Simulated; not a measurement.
Consider the ligand exchange at the Si–N bond: `[SiH3]C1=CN1[SiH3]` + `[OH][GeH3]` → `[SiH3][O][GeH3]` + `[SiH3]C1=CN1`.

Gas-phase electronic energies from the program, PBE0-D4/def2-TZVP geometries. CCSD(T)/CBS adds triple-zeta CCSD(T) − MP2 to the extrapolated MP2 energy (def2 sets, frozen cores). DFT in def2-TZVPP. B3LYP here is the variant with VWN-RPA as its local correlation; programs differ in this. For Ge outer-core shells are correlated without core-valence functions, which leaves a few kJ/mol of doubt a bond. Scalar relativity is left out up to krypton.

```
             level  ΔE (kJ/mol)  difference from CCSD(T)/CBS
            PBE-D4        -63.7                         12.6
         r2SCAN-D4        -72.6                          3.7
           PBE0-D4        -71.1                          5.2
          B3LYP-D4        -72.5                          3.8
           ωB97X-V        -78.7                         -2.4
            B2PLYP        -76.2                          0.1
               PBE        -66.4                          9.9
             B3LYP        -76.8                         -0.5
     HF/def2-TZVPP        -95.3                        -19.0
    MP2/def2-TZVPP        -73.8                          2.5
CCSD(T)/def2-TZVPP        -77.5                         -1.2
     HF/def2-QZVPP        -96.0                        -19.7
SCS-MP2/def2-QZVPP        -78.5                         -2.2
      HF/CBS(def2)        -96.0                        -19.7
     MP2/CBS(def2)        -72.6                          3.7
    CCSD/CBS(def2)        -80.8                         -4.5
       CCSD(T)/CBS        -76.3                            0
```

Largest T1 diagnostic among the species: 0.014.

The D4 term adds +4.3 kJ/mol with B3LYP and +2.5 kJ/mol with PBE0; it sums over pairs of atoms, weighted by their polarisabilities, and B3LYP, whose exchange is more repulsive, gets the larger term. From PBE to PBE0 (25 % exact exchange), in def2-TZVPP and without D4, ΔE moves by −7.1 kJ/mol. In def2-TZVPP, CCSD(T) changes the Hartree–Fock value by +17.7 kJ/mol (the triples alone add +4.5 kJ/mol) and MP2 changes it by +21.4 kJ/mol.

CCSD(T)/CBS has its own doubt, a few kJ/mol and more with outer-core shells, so smaller differences from it don't rank the levels.

Wall times of runs on species here (6 to 12 atoms): PBE-D4/def2-TZVPP single point (4 runs), 0.4 to 3 s each on 2 to 4 threads; B3LYP-D4/def2-TZVPP single point (4 runs), 0.55 to 5.5 s each on 2 to 4 threads; wB97X-V/def2-TZVPP single point (4 runs), 1 to 9 s each on 2 to 4 threads; MP2/def2-QZVPP single point (3 runs), 14 to 28 s each on 2 to 4 threads; CCSD(T)/def2-QZVPP single point, 29 s on 4 threads; PBE0-D4/def2-TZVP vibrational analysis (3 runs), 11 s to 2.1 min each on 2 to 4 threads. They ran on various Arm Neoverse and Intel Xeon processors (where recorded). Some hosts were shared with other jobs. The program was a development build.
